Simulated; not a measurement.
Reactions of CH9AlSi2, SMILES `C[SiH2][SiH2][AlH2]`.

Computed with an electronic-structure code on PBE0-D4/def2-TZVP structures; ΔE is electronic, products minus reactants. CBS: MP2 limit from def2 TZ/QZ plus the TZ coupled-cluster correction, frozen cores. This one scheme is used for every species. For Br, Ge outer-core shells are correlated without core-valence functions, which leaves a few kJ/mol of doubt a bond. Scalar relativity is left out up to krypton. One conformer a species, not always the lowest. Close contacts that the SMILES don't draw, and that count in the energies: Al···Cl 2.52 Å in `C[SiH](Cl)[SiH2][AlH2]`.

Question: Order these by ΔE at CCSD(T)/CBS, lowest first. (An estimate is asked.)
A. `C[SiH2][SiH2][AlH2]` + `[OH][Ge][Cl]` → `C[SiH](Cl)[SiH2][AlH2]` + `[OH][GeH]`
B. `C[SiH2][SiH2][AlH2]` + HBr → `C[SiH2][SiH2]Br` + `[AlH3]`
C. `C[SiH2][SiH2][AlH2]` + `[SiH3][O][AlH][O][SiH3]` → `C[SiH2][AlH][O][SiH3]` + `[AlH2][SiH2]O[SiH3]`
D. `C[SiH2][SiH2][AlH2]` + H₂S → `[AlH2][SiH2]S` + `C[SiH3]`
E. `C[SiH2][SiH2][AlH2]` + `C=CC1=C[SiH2]1` → `C[SiH2]C1=C[SiH2]1` + `C=C[SiH2][AlH2]`
F. `C[SiH2][SiH2][AlH2]` + `C[SiH](Cl)[SiH2]O` → `C[SiH2][SiH2]O` + `C[SiH](Cl)[SiH2][AlH2]`
G. `C[SiH2][SiH2][AlH2]` + `FCS` → `F[CH2][AlH2]` + `C[SiH2][SiH2]S`
H. `C[SiH2][SiH2][AlH2]` + `C=C[SiH2][SiH2]F` → `C[SiH2][SiH2][SiH2]F` + `C=C[SiH2][AlH2]`

Answer: B (-0.82 eV), G (-0.64 eV), D (-0.47 eV), F (-0.23 eV), E (-0.10 eV), H (+0.04 eV), A (+0.27 eV), C (+0.91 eV).

Largest T1 diagnostic: 0.016, for `[OH][GeH]`.

Wall times of runs on species here (2 to 14 atoms): PBE0-D4/def2-TZVP relaxation (23 runs), 0.6 s to 3 min each on 2 to 4 threads, plus one NVIDIA H100 GPU for one of the runs; PBE0-D4/def2-TZVP vibrational analysis (15 runs), 2.9 s to 3.4 min each on 2 to 4 threads. They ran on various AMD EPYC, Arm Neoverse and Intel Xeon processors (where recorded). Some hosts and some GPUs were shared, so the times are rough. The program was a development build.
